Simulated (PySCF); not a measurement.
PySCF input for B(H)3(HNMe2) cation (C2H10BN), SMILES B.CNC (of its parts, which are bonded in the computed structure), charge +1, multiplicity 2, M06-2X/def2-TZVP. Coordinates come from a B3LYP-D3(BJ)/def2-SVP optimisation. The multiplicity is an assumed one; no other spin state was optimised. The isomer is the one that the SMILES or the coordinates give; other isomers of the formula were not compared.

```python
import numpy as np
from pyscf import gto, scf, dft, lo
from pyscf.data import radii
from pyscf.prop.polarizability import uks as pol

mol = gto.M(
    atom='''
    B     1.16776661    0.32341737    0.89995950
    H     2.18255919   -0.43300076    0.66495001
    H     2.08456562    0.59253045    0.03813724
    H     1.14223057    0.93062198    1.92308524
    C    -0.00452381   -1.14719204   -0.85299913
    N    -0.15313511   -0.15959477    0.26635700
    C    -0.99819924    1.02572535   -0.13661412
    H    -0.99816769   -1.45809672   -1.20008947
    H     0.53725172   -0.66690929   -1.67847832
    H     0.55398551   -2.02174070   -0.49552637
    H    -0.66628387   -0.63000727    1.02500890
    H    -1.97681967    0.66569283   -0.48052938
    H    -0.48968252    1.55865268   -0.95012960
    H    -1.12018797    1.69113350    0.72695475
    ''',
    basis='def2-TZVP',
    charge=1,
    spin=1,
    max_memory=1600,
    verbose=4,
)
mf = dft.UKS(mol, xc='m06-2x').density_fit(auxbasis='def2-universal-jkfit')
mf.grids.level = 4
mf.conv_tol = 1e-10
mf.max_cycle = 100
mf.kernel()
fine, coarse = mf.grids, dft.Grids(mol).set(level=1).build(with_non0tab=True)
for _ in range(3):  # follow internal instabilities
    mf.grids = coarse
    mo, _, stable, _ = mf.stability(return_status=True, nroots=4)
    mf.grids = fine
    if stable:
        break
    mf.kernel(mf.make_rdm1(mo, mf.mo_occ))
mf.analyze()

dm = mf.make_rdm1()
dma, dmb = (dm[0], dm[1]) if dm.ndim == 3 else (dm / 2, dm / 2)
S, Zs, sl = mol.intor('int1e_ovlp'), mol.atom_charges(), mol.aoslice_by_atom()[:, 2:]
def atom_sum(d, blocks=sl):
    return np.array([d[p0:p1].sum() for p0, p1 in blocks])
pop = {'Mulliken': (atom_sum(np.diag(dma @ S)), atom_sum(np.diag(dmb @ S)))}
for name, c in (('lowdin', lo.orth_ao(mol, 'lowdin', pre_orth_ao=None)), ('meta_lowdin', lo.orth_ao(mol, 'meta_lowdin'))):
    c = S @ c
    pop[name] = (atom_sum(np.diag(c.T @ dma @ c)), atom_sum(np.diag(c.T @ dmb @ c)))

for name, (a, b) in pop.items():
    print(name, 'charges', (Zs - a - b).round(4), 'spin', (a - b).round(4))
PS, RS = (dma + dmb) @ S, (dma - dmb) @ S
mayer = np.array([[(PS[a:b, c:d] * PS[c:d, a:b].T + RS[a:b, c:d] * RS[c:d, a:b].T).sum() for c, d in sl] for a, b in sl])
c = S @ lo.orth_ao(mol, 'lowdin', pre_orth_ao=None)
wa, wb = c.T @ dma @ c, c.T @ dmb @ c
wiberg = np.array([[2 * (wa[a:b, e:f]**2 + wb[a:b, e:f]**2).sum() for e, f in sl] for a, b in sl])
for i in range(mol.natm):
    for j in range(i):
        if max(mayer[i, j], wiberg[i, j]) > 0.1:
            print(f'bond order {mol.atom_symbol(j)}{j + 1}-{mol.atom_symbol(i)}{i + 1}: Mayer {mayer[i, j]:.3f}, Wiberg (Lowdin) {wiberg[i, j]:.3f}')
# multipoles about the centre of nuclear charge
Zn = np.array([gto.charge(mol.atom_pure_symbol(i)) for i in range(mol.natm)])
O = Zn @ mol.atom_coords() / Zn.sum()
R = mol.atom_coords() - O
with mol.with_common_orig(O):
    r, rr = mol.intor('int1e_r'), mol.intor('int1e_rr').reshape(3, 3, mol.nao, mol.nao)
dip = (Zs @ R - np.einsum('xij,ij->x', r, dma + dmb)) * 2.541746473
q2 = np.einsum('a,ax,ay->xy', Zs, R, R) - np.einsum('xyij,ij->xy', rr, dma + dmb)
quad = (1.5 * q2 - 0.5 * np.trace(q2) * np.eye(3)) * 1.3450342
print('dipole / D', dip.round(4), 'traceless quadrupole (Buckingham) / D A', quad.round(4))
# charges fitted to the electrostatic potential on shells of 1.4 to 2.0 van der Waals radii
rv = radii.VDW[Zn]
leb = dft.LebedevGrid.MakeAngularGrid(50)[:, :3]
pts = np.vstack([p for s in (1.4, 1.6, 1.8, 2.0) for i in range(mol.natm) for p in [mol.atom_coord(i) + s * rv[i] * leb]
                 for p in [p[(np.linalg.norm(p[:, None] - mol.atom_coords(), axis=2) >= s * rv - 1e-6).all(1)]]])
A = 1 / np.linalg.norm(pts[:, None] - mol.atom_coords(), axis=2)
V = A @ Zs - np.hstack([np.einsum('gij,ij->g', mol.intor('int1e_grids', grids=p), dma + dmb) for p in np.array_split(pts, 40)])
n = mol.natm
esp = np.linalg.solve(np.block([[A.T @ A, np.ones((n, 1))], [np.ones((1, n)), np.zeros((1, 1))]]), np.r_[A.T @ V, mol.charge])[:n]
print('ESP charges', esp.round(4))
p = pol.Polarizability(mf)
p.max_cycle_cphf = 60
try:
    alpha = p.polarizability()
except RuntimeError as err:
    print('polarisability failed:', err)
```

Program output:

```
PySCF version 2.14.0

[INPUT] verbose = 4
[INPUT] num. atoms = 14
[INPUT] num. electrons = 33
[INPUT] charge = 1
[INPUT] spin (= nelec alpha-beta = 2S) = 1
[INPUT] symmetry False subgroup None
[INPUT] Mole.unit = angstrom
[INPUT] Symbol           X                Y                Z      unit          X                Y                Z       unit  Magmom
[INPUT]  1 B      1.167766610000   0.323417370000   0.899959500000 AA    2.206759070312   0.611170253227   1.700676978201 Bohr   0.0
[INPUT]  2 H      2.182559190000  -0.433000760000   0.664950010000 AA    4.124439119753  -0.818252848129   1.256573405427 Bohr   0.0
[INPUT]  3 H      2.084565620000   0.592530450000   0.038137240000 AA    3.939258110484   1.119720270965   0.072068938747 Bohr   0.0
[INPUT]  4 H      1.142230570000   0.930621980000   1.923085240000 AA    2.158502948406   1.758620667700   3.634104417793 Bohr   0.0
[INPUT]  5 C     -0.004523810000  -1.147192040000  -0.852999130000 AA   -0.008548761940  -2.167878767881  -1.611934740192 Bohr   0.0
[INPUT]  6 N     -0.153135110000  -0.159594770000   0.266357000000 AA   -0.289383417955  -0.301590406213   0.503341781361 Bohr   0.0
[INPUT]  7 C     -0.998199240000   1.025725350000  -0.136614120000 AA   -1.886323181349   1.938339990524  -0.258163271548 Bohr   0.0
[INPUT]  8 H     -0.998167690000  -1.458096720000  -1.200089470000 AA   -1.886263560490  -2.755403463927  -2.267840423274 Bohr   0.0
[INPUT]  9 H      0.537251720000  -0.666909290000  -1.678478320000 AA    1.015258610752  -1.260275908028  -3.171864330820 Bohr   0.0
[INPUT] 10 H      0.553985510000  -2.021740700000  -0.495526370000 AA    1.046880890877  -3.820536217886  -0.936409126800 Bohr   0.0
[INPUT] 11 H     -0.666283870000  -0.630007270000   1.025008900000 AA   -1.259094035515  -1.190541196785   1.936986096242 Bohr   0.0
[INPUT] 12 H     -1.976819670000   0.665692830000  -0.480529380000 AA   -3.735647773953   1.257977131787  -0.908068923007 Bohr   0.0
[INPUT] 13 H     -0.489682520000   1.558652680000  -0.950129600000 AA   -0.925365850787   2.945426688519  -1.795484726843 Bohr   0.0
[INPUT] 14 H     -1.120187970000   1.691133500000   0.726954750000 AA   -2.116848471333   3.195779155077   1.373745382452 Bohr   0.0

nuclear repulsion = 135.14362329396
number of shells = 84
number of NR pGTOs = 264
number of NR cGTOs = 184
basis = def2-TZVP
ecp = {}


[settings echo left out]
init E= -162.023903622582
  alpha nocc = 17  HOMO = -0.210572590861521  LUMO = 0.0135549079356725
  beta  nocc = 16  HOMO = -0.380008323510648  LUMO = -0.210572590861522

WARN: HOMO -0.210572590861521 >= LUMO -0.210572590861522

cycle= 1 E= -161.432558079824  delta_E= 0.591  |g|= 0.242  |ddm|= 1.62
  alpha nocc = 17  HOMO = -0.548708408958593  LUMO = -0.171073443793356
  beta  nocc = 16  HOMO = -0.634282611716976  LUMO = -0.337548974048302
  HOMO = -0.548708408959  LUMO = -0.337548974048  gap/eV = 5.74594
cycle= 2 E= -161.451357835729  delta_E= -0.0188  |g|= 0.223  |ddm|= 0.376
  alpha nocc = 17  HOMO = -0.526770252909966  LUMO = -0.147642887120041
  beta  nocc = 16  HOMO = -0.617723539436557  LUMO = -0.308833018938554
  HOMO = -0.52677025291  LUMO = -0.308833018939  gap/eV = 5.93037
cycle= 3 E= -161.470827979478  delta_E= -0.0195  |g|= 0.0407  |ddm|= 0.122
  alpha nocc = 17  HOMO = -0.51959640261691  LUMO = -0.142492930234537
  beta  nocc = 16  HOMO = -0.617321657749585  LUMO = -0.29385952272856
  HOMO = -0.519596402617  LUMO = -0.293859522729  gap/eV = 6.14261
cycle= 4 E= -161.471580917322  delta_E= -0.000753  |g|= 0.00848  |ddm|= 0.0317
  alpha nocc = 17  HOMO = -0.522141044216418  LUMO = -0.143015750508837
  beta  nocc = 16  HOMO = -0.618062466686339  LUMO = -0.292879972109226
  HOMO = -0.522141044216  LUMO = -0.292879972109  gap/eV = 6.23851
cycle= 5 E= -161.471627574744  delta_E= -4.67e-05  |g|= 0.00328  |ddm|= 0.0088
  alpha nocc = 17  HOMO = -0.522376744118937  LUMO = -0.142809083915846
  beta  nocc = 16  HOMO = -0.617687091146287  LUMO = -0.291727139332306
  HOMO = -0.522376744119  LUMO = -0.291727139332  gap/eV = 6.27630
cycle= 6 E= -161.471634905207  delta_E= -7.33e-06  |g|= 0.00125  |ddm|= 0.00322
  alpha nocc = 17  HOMO = -0.52239529209133  LUMO = -0.142804297445574
  beta  nocc = 16  HOMO = -0.617773898202389  LUMO = -0.291111442259659
  HOMO = -0.522395292091  LUMO = -0.29111144226  gap/eV = 6.29355
cycle= 7 E= -161.471636148666  delta_E= -1.24e-06  |g|= 0.000354  |ddm|= 0.00143
  alpha nocc = 17  HOMO = -0.522462540219532  LUMO = -0.142819680339677
  beta  nocc = 16  HOMO = -0.617855742252948  LUMO = -0.290980630430825
  HOMO = -0.52246254022  LUMO = -0.290980630431  gap/eV = 6.29894
cycle= 8 E= -161.471636265536  delta_E= -1.17e-07  |g|= 0.000104  |ddm|= 0.000504
  alpha nocc = 17  HOMO = -0.522445867348935  LUMO = -0.142810604615988
  beta  nocc = 16  HOMO = -0.617826613435616  LUMO = -0.29093485898469
  HOMO = -0.522445867349  LUMO = -0.290934858985  gap/eV = 6.29974
cycle= 9 E= -161.471636275497  delta_E= -9.96e-09  |g|= 2.68e-05  |ddm|= 0.000148
[...]
pop of  4 C 4dyz      0.00003 | 0.00003
pop of  4 C 4dz^2     0.00011 | 0.00010
pop of  4 C 4dxz      0.00012 | 0.00011
pop of  4 C 4dx2-y2    0.00007 | 0.00007
pop of  4 C 4f-3      0.00005 | 0.00005
pop of  4 C 4f-2      0.00029 | 0.00028
pop of  4 C 4f-1      0.00016 | 0.00016
pop of  4 C 4f+0      0.00001 | 0.00001
pop of  4 C 4f+1      0.00008 | 0.00007
pop of  4 C 4f+2      0.00013 | 0.00013
pop of  4 C 4f+3      0.00018 | 0.00017
pop of  5 N 1s        0.99998 | 0.99998
pop of  5 N 2s        0.61582 | 0.61944
pop of  5 N 3s        0.00050 | 0.00048
pop of  5 N 4s        0.00049 | 0.00047
pop of  5 N 5s        0.00001 | 0.00001
pop of  5 N 2px       0.66327 | 0.67650
pop of  5 N 2py       0.61644 | 0.61792
pop of  5 N 2pz       0.62624 | 0.62871
pop of  5 N 3px       0.00036 | 0.00037
pop of  5 N 3py       0.00037 | 0.00034
pop of  5 N 3pz       0.00046 | 0.00044
pop of  5 N 4px       0.00027 | 0.00031
pop of  5 N 4py       0.00022 | 0.00021
pop of  5 N 4pz       0.00038 | 0.00037
pop of  5 N 3dxy      0.00049 | 0.00032
pop of  5 N 3dyz      0.00056 | 0.00057
pop of  5 N 3dz^2     0.00029 | 0.00028
pop of  5 N 3dxz      0.00053 | 0.00047
pop of  5 N 3dx2-y2    0.00026 | 0.00025
pop of  5 N 4dxy      0.00003 | 0.00003
pop of  5 N 4dyz      0.00006 | 0.00006
pop of  5 N 4dz^2     0.00003 | 0.00003
pop of  5 N 4dxz      0.00003 | 0.00003
pop of  5 N 4dx2-y2    0.00003 | 0.00003
pop of  5 N 4f-3      0.00002 | 0.00002
pop of  5 N 4f-2      0.00019 | 0.00019
pop of  5 N 4f-1      0.00015 | 0.00015
pop of  5 N 4f+0      0.00001 | 0.00001
pop of  5 N 4f+1      0.00003 | 0.00003
pop of  5 N 4f+2      0.00009 | 0.00009
pop of  5 N 4f+3      0.00006 | 0.00006
pop of  6 C 1s        0.99997 | 0.99997
pop of  6 C 2s        0.52564 | 0.52193
pop of  6 C 3s        0.00100 | 0.00098
pop of  6 C 4s        0.00051 | 0.00050
pop of  6 C 5s        0.00002 | 0.00002
pop of  6 C 2px       0.53037 | 0.52546
pop of  6 C 2py       0.47467 | 0.47221
pop of  6 C 2pz       0.57606 | 0.57531
pop of  6 C 3px       0.00160 | 0.00152
pop of  6 C 3py       0.00191 | 0.00188
pop of  6 C 3pz       0.00130 | 0.00130
pop of  6 C 4px       0.00019 | 0.00018
pop of  6 C 4py       0.00020 | 0.00017
pop of  6 C 4pz       0.00021 | 0.00020
pop of  6 C 3dxy      0.00107 | 0.00102
pop of  6 C 3dyz      0.00070 | 0.00069
pop of  6 C 3dz^2     0.00072 | 0.00072
pop of  6 C 3dxz      0.00068 | 0.00067
pop of  6 C 3dx2-y2    0.00028 | 0.00026
pop of  6 C 4dxy      0.00003 | 0.00003
pop of  6 C 4dyz      0.00016 | 0.00016
pop of  6 C 4dz^2     0.00003 | 0.00003
pop of  6 C 4dxz      0.00008 | 0.00006
pop of  6 C 4dx2-y2    0.00013 | 0.00013
pop of  6 C 4f-3      0.00006 | 0.00006
pop of  6 C 4f-2      0.00024 | 0.00024
pop of  6 C 4f-1      0.00029 | 0.00029
pop of  6 C 4f+0      0.00003 | 0.00003
pop of  6 C 4f+1      0.00004 | 0.00004
pop of  6 C 4f+2      0.00014 | 0.00014
pop of  6 C 4f+3      0.00007 | 0.00007
pop of  7 H 1s        0.41765 | 0.41794
pop of  7 H 2s        0.00275 | 0.00275
pop of  7 H 3s        0.00157 | 0.00157
pop of  7 H 2px       0.00028 | 0.00028
pop of  7 H 2py       0.00009 | 0.00008
pop of  7 H 2pz       0.00010 | 0.00010
pop of  8 H 1s        0.42150 | 0.42180
pop of  8 H 2s        0.00259 | 0.00252
pop of  8 H 3s        0.00151 | 0.00151
pop of  8 H 2px       0.00009 | 0.00009
pop of  8 H 2py       0.00003 | 0.00003
pop of  8 H 2pz       0.00036 | 0.00036
pop of  9 H 1s        0.41904 | 0.42046
pop of  9 H 2s        0.00279 | 0.00265
pop of  9 H 3s        0.00155 | 0.00152
pop of  9 H 2px       0.00010 | 0.00009
pop of  9 H 2py       0.00037 | 0.00037
pop of  9 H 2pz       0.00002 | 0.00002
pop of  10 H 1s        0.35334 | 0.34652
pop of  10 H 2s        0.00295 | 0.00279
pop of  10 H 3s        0.00221 | 0.00217
pop of  10 H 2px       0.00018 | 0.00020
pop of  10 H 2py       0.00016 | 0.00016
pop of  10 H 2pz       0.00029 | 0.00025
pop of  11 H 1s        0.42014 | 0.41660
pop of  11 H 2s        0.00274 | 0.00273
pop of  11 H 3s        0.00155 | 0.00155
pop of  11 H 2px       0.00039 | 0.00039
pop of  11 H 2py       0.00002 | 0.00002
pop of  11 H 2pz       0.00006 | 0.00005
pop of  12 H 1s        0.41950 | 0.42087
pop of  12 H 2s        0.00256 | 0.00247
pop of  12 H 3s        0.00153 | 0.00153
pop of  12 H 2px       0.00004 | 0.00004
pop of  12 H 2py       0.00019 | 0.00019
pop of  12 H 2pz       0.00025 | 0.00026
pop of  13 H 1s        0.41569 | 0.41592
pop of  13 H 2s        0.00280 | 0.00275
pop of  13 H 3s        0.00159 | 0.00158
pop of  13 H 2px       0.00004 | 0.00004
pop of  13 H 2py       0.00025 | 0.00025
pop of  13 H 2pz       0.00020 | 0.00020
In total            17.00000 | 16.00000
 [note: PySCF takes these on meta-Lowdin orbitals]
 ** Mulliken atomic charges   ( Nelec_alpha | Nelec_beta ) **
charge of  0B =     -0.12537  (     2.86016      2.26520 )
charge of  1H =      0.19405  (     0.51112      0.29482 )
charge of  2H =      0.19075  (     0.51001      0.29924 )
charge of  3H =      0.06822  (     0.45325      0.47853 )
charge of  4C =     -0.23247  (     3.11831      3.11416 )
charge of  5N =     -0.07582  (     3.52767      3.54815 )
charge of  6C =     -0.22466  (     3.11840      3.10626 )
charge of  7H =      0.15485  (     0.42243      0.42271 )
charge of  8H =      0.14761  (     0.42609      0.42630 )
charge of  9H =      0.15101  (     0.42387      0.42512 )
charge of  10H =      0.28881  (     0.35912      0.35207 )
charge of  11H =      0.15376  (     0.42490      0.42134 )
charge of  12H =      0.15057  (     0.42408      0.42535 )
charge of  13H =      0.15869  (     0.42057      0.42074 )

WARN: System has nonzero charge 1; the dipole moment is origin-dependent.
Location of origin: [0. 0. 0.]

Dipole moment(X, Y, Z, Debye):  0.57395, -0.67046,  0.12242
Mulliken charges [-0.1493  0.1845  0.1892  0.1002 -0.3521 -0.156  -0.3446  0.2011  0.2057
  0.2057  0.2994  0.2015  0.2063  0.2084] spin [ 5.635e-01  2.200e-01  2.053e-01 -1.170e-02  3.200e-03  1.400e-03
  6.600e-03 -1.000e-04 -1.000e-04 -7.000e-04  7.100e-03  5.900e-03
 -3.000e-04 -2.000e-04]
lowdin charges [-0.4434  0.2357  0.2352  0.0802 -0.2248  0.2046 -0.2108  0.1422  0.1447
  0.1439  0.2555  0.1417  0.146   0.1491] spin [ 6.135e-01  1.761e-01  1.709e-01 -6.400e-03  4.700e-03  1.640e-02
  1.530e-02  1.000e-04 -0.000e+00  4.000e-04  5.100e-03  2.800e-03
  7.000e-04  5.000e-04]
meta_lowdin charges [-0.1254  0.1941  0.1908  0.0682 -0.2325 -0.0758 -0.2247  0.1549  0.1476
  0.151   0.2888  0.1538  0.1506  0.1587] spin [ 5.950e-01  2.163e-01  2.108e-01 -2.530e-02  4.100e-03 -2.050e-02
  1.210e-02 -3.000e-04 -2.000e-04 -1.200e-03  7.000e-03  3.600e-03
 -1.300e-03 -2.000e-04]
bond order B1-H2: Mayer 0.698, Wiberg (Lowdin) 0.674
bond order B1-H3: Mayer 0.700, Wiberg (Lowdin) 0.677
bond order H2-H3: Mayer 0.184, Wiberg (Lowdin) 0.221
bond order B1-H4: Mayer 0.993, Wiberg (Lowdin) 0.926
bond order B1-C5: Mayer 0.008, Wiberg (Lowdin) 0.181
bond order B1-N6: Mayer 0.892, Wiberg (Lowdin) 1.170
bond order C5-N6: Mayer 0.900, Wiberg (Lowdin) 1.165
bond order B1-C7: Mayer 0.012, Wiberg (Lowdin) 0.206
bond order C5-C7: Mayer -0.014, Wiberg (Lowdin) 0.138
bond order N6-C7: Mayer 0.896, Wiberg (Lowdin) 1.140
bond order C5-H8: Mayer 0.951, Wiberg (Lowdin) 0.909
bond order C5-H9: Mayer 0.940, Wiberg (Lowdin) 0.904
bond order C5-H10: Mayer 0.948, Wiberg (Lowdin) 0.905
bond order B1-H11: Mayer 0.006, Wiberg (Lowdin) 0.101
bond order N6-H11: Mayer 0.869, Wiberg (Lowdin) 0.768
bond order C7-H12: Mayer 0.947, Wiberg (Lowdin) 0.908
bond order C7-H13: Mayer 0.942, Wiberg (Lowdin) 0.905
bond order C7-H14: Mayer 0.946, Wiberg (Lowdin) 0.901
dipole / D [ 0.5739 -0.6705  0.1224] traceless quadrupole (Buckingham) / D A [[ 4.9014 -1.4709  0.3187]
 [-1.4709 -1.167   0.5498]
 [ 0.3187  0.5498 -3.7344]]
ESP charges [-0.234   0.1949  0.2044  0.0746 -0.5337  0.0507 -0.5442  0.2337  0.2338
  0.224   0.3663  0.2294  0.2563  0.2438]
Isotropic polarizability 46.0223987387
Polarizability anisotropy 4.02261609114
```

Self-consistency was reached. The polarisabilities are in bohr³. The anisotropy that PySCF prints uses only the diagonal elements of the tensor, so it depends on the orientation of the molecule; the off-diagonal elements are not small here (xy −2.35, xz 1.10, yz 1.78 bohr³), and the rotationally invariant anisotropy is larger.
